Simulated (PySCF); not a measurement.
In2(mu-NH2)2(F)4 (F4H4In2N2), SMILES [NH2][In]([F])[F].[NH2][In]([F])[F] (of the two monomers; the molecule is their bridged dimer), neutral, multiplicity 1.

Geometry: r2SCAN-D4/def2-SVP. The isomer is the one that the SMILES or the coordinates give; other isomers of the formula were not compared. The def2 effective core potentials stand for the cores of In; spin–orbit coupling is left out. Other conformers were not sampled.

Method: CAM-B3LYP/def2-SVP run with PySCF.

Gas-phase values at a fixed geometry.

Computed frontier levels, gap, dipole moment and polarisability:
- highest occupied level: -10.84 eV
- lowest empty level: -1.26 eV
- orbital gap: 9.57 eV
- dipole moment: 0.00 D
- quadrupole, principal values (traceless, Buckingham form, about the centre of nuclear charge): -23.10, -13.05, 36.15 D·Å
- mean static polarisability: 61.9 bohr³ (9.18 Å³)
- polarisability, principal values: 54.6, 58.6, 72.5 bohr³
